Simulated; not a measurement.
A set of 12 reactions (ligand exchange), with CCSD(T)/CBS values in kJ/mol:

```json
{"reaction": "`C=C(C)[SiH2][SiH3]` + `[NH2][AlH][OH]` → `[NH2][AlH][O][SiH2][SiH3]` + `C=CC`", "ΔE": "-105.9"}
{"reaction": "`CB(S)S` + CH₃OH → `COB(C)S` + H₂S", "ΔE": "-56.3"}
{"reaction": "`F[SiH2][O][ZnH]` + `OCF` → `FC[O][ZnH]` + `O[SiH2]F`", "ΔE": "18.6"}
{"reaction": "`COB(C)N` + H₂S → `COB(C)S` + NH₃", "ΔE": "28.1"}
{"reaction": "`[OH][Ge]([F])([F])[F]` + NH₃ → `[NH2][Ge]([F])([F])[F]` + H₂O", "ΔE": "8.0"}
{"reaction": "`B[B]([SiH3])[SnH3]` + H₂S → `BB([SiH3])S` + `[SnH4]`", "ΔE": "-61.9"}
{"reaction": "`CB(S)S` + `O[SiH3]` → `[SiH3]OB(S)S` + CH₄", "ΔE": "-110.2"}
{"reaction": "`BN(CC)[SiH2]Cl` + HCl → `Cl[SiH2]Cl` + `BNCC`", "ΔE": "-46.6"}
{"reaction": "`[NH2][AlH][NH2]` + CH₃NH₂ → `C[NH][AlH][NH2]` + NH₃", "ΔE": "1.0"}
{"reaction": "`[OH][SnH2][Cl]` + NH₃ → `[NH2][SnH2][Cl]` + H₂O", "ΔE": "18.0"}
{"reaction": "`OB[CH2][AlH2]` + `N[SiH2][SiH3]` → `[AlH2][NH][SiH2][SiH3]` + `CBO`", "ΔE": "-91.9"}
{"reaction": "`[NH]=[V]([NH2])([NH2])[Cl]` + NH₃ → `[NH]=[V]([NH2])([NH2])[NH2]` + HCl", "ΔE": "96.6"}
```

Program: an electronic-structure code. Geometries: PBE0-D4/def2-TZVP. ΔE: electronic, gas phase. CCSD(T)/CBS is the MP2 limit (def2-TZVPP, def2-QZVPP) plus CCSD(T) − MP2 in def2-TZVPP, frozen cores. This one scheme is used for every species. DFT in def2-TZVPP. B3LYP here is the variant with VWN-RPA as its local correlation; programs differ in this. Elements past krypton have def2 core potentials. For Ge, Sn, V outer-core shells are correlated without core-valence functions, which leaves a few kJ/mol of doubt a bond. Scalar relativity is left out up to krypton. Each species was taken in one conformer, which may not be the lowest.

(1) Give the mean, mean absolute and largest difference (level minus CCSD(T)/CBS, kJ/mol) for: PBE-D4, r2SCAN-D4, PBE0-D4, B3LYP-D4, ωB97M-V, B2PLYP, PBE, r2SCAN, MP2/def2-TZVPP, SCS-MP2/def2-TZVPP, CCSD(T)/def2-TZVPP, HF/def2-QZVPP, MP2/CBS(def2), CCSD/CBS(def2). (An estimate is asked.)

The largest T1 diagnostic in the set is 0.032, for `[NH]=[V]([NH2])([NH2])[NH2]` (customary mark 0.02).

CCSD(T)/CBS is a level of theory with its own doubt, and the functionals carry their triple-zeta basis error, so these figures describe this set and don't rank the functionals.

## Answers

(1) The program gave:
```
             level  mean  mean absolute  largest
            PBE-D4   1.6            5.2     12.5
         r2SCAN-D4  -0.1            3.7     -8.0
           PBE0-D4   1.1            3.7     -7.6
          B3LYP-D4  -1.3            3.7    -11.3
           ωB97M-V  -0.5            3.1    -10.0
            B2PLYP  -0.3            5.4     13.7
               PBE   1.6            6.3    -16.7
            r2SCAN  -0.1            4.2    -10.8
    MP2/def2-TZVPP   2.4            5.1     31.6
SCS-MP2/def2-TZVPP   1.1            5.1     24.3
CCSD(T)/def2-TZVPP  -0.4            2.2     -7.3
     HF/def2-QZVPP  -4.3           12.2    -29.2
     MP2/CBS(def2)   2.8            4.2     32.0
    CCSD/CBS(def2)  -0.5            1.7     -4.5
```

Wall-clock times of runs on species here (2 to 15 atoms): PBE-D4/def2-TZVPP single point (38 runs), 0.2 to 8 s each on 2 to 4 threads, plus one NVIDIA H100 GPU for one of the runs; B3LYP-D4/def2-TZVPP single point (38 runs), 0.25 to 21 s each on 2 to 4 threads, plus one NVIDIA H100 GPU for one of the runs; B97M-V/def2-TZVPP single point (30 runs), 0.55 to 22 s each on 2 to 4 threads; wB97M-V/def2-TZVPP single point (38 runs), 0.55 to 33 s each on 2 to 4 threads, plus one NVIDIA H100 GPU for one of the runs; MP2/def2-QZVPP single point (24 runs), 4.2 to 43 s each on 2 to 4 threads, plus one NVIDIA H100 GPU for 4 of the runs; PBE0-D4/def2-TZVP vibrational analysis (29 runs), 0.8 s to 4.9 min each on 2 to 4 threads, plus one NVIDIA H100 GPU for one of the runs. They ran on various AMD EPYC, Arm Neoverse and Intel Xeon processors (where recorded). Some hosts and some GPUs were shared with other jobs. The program was a development build.
